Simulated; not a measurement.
Results of a calculation; reference values are marked as such.
Mo15+, configuration [Ne] 3s2 3p4 3d9 4d2 (not the ground configuration).

Code: a radial shooting solver on a logarithmic mesh with Libxc functionals. Model: scalar-relativistic Kohn-Sham, PBEsol, spin-unpolarised, spherical densities, finite nucleus; Fermi nuclear charge, rms radius 4.4091 fm.

Energy parts (hartree):
part                       energy
total                 -3923.07851
kinetic                4047.75433
electron-nucleus      -9046.69553
Hartree                1182.22252
exchange-correlation   -106.35983

Orbitals (lengths in bohr, moments of r in powers of bohr; <r^-3> diverges for s and p1/2; r(90%) holds 90 % of the orbital's charge):
| orbital | occ. | eigenvalue (hartree) | r(90%) | <r^-3> |
|---|---|---|---|---|
| 1s | 2 | -744.6655 | 0.0630 | - |
| 2s | 2 | -118.6430 | 0.237 | - |
| 2p | 6 | -107.8804 | 0.217 | 2566 |
| 3s | 2 | -31.82192 | 0.610 | - |
| 3p | 4 | -28.25984 | 0.618 | 465.5 |
| 3d | 9 | -22.57466 | 0.606 | 64.08 |
| 4s | 0 | -13.32302 | 1.27 | - |
| 4p | 0 | -12.08258 | 1.33 | 122.4 |
| 4d | 2 | -10.16786 | 1.42 | 16.09 |
| 4f | 0 | -8.29062 | 1.46 | 2.723 |
| 5d | 0 | -5.93469 | 2.46 | 7.066 |

The highest occupied level is 4d at -276.68 eV. The configuration is held as typed, so some empty levels lie below it. Summed over all electrons, <r^2> = 5.114 bohr^2, which gives a Langevin (diamagnetic) susceptibility term of -4.05 x 10^-6 cm^3/mol.

Run time: the calculation behind this took 0.08 s of wall time on one thread of Arm Neoverse V2. The host was shared, so the time is rough.
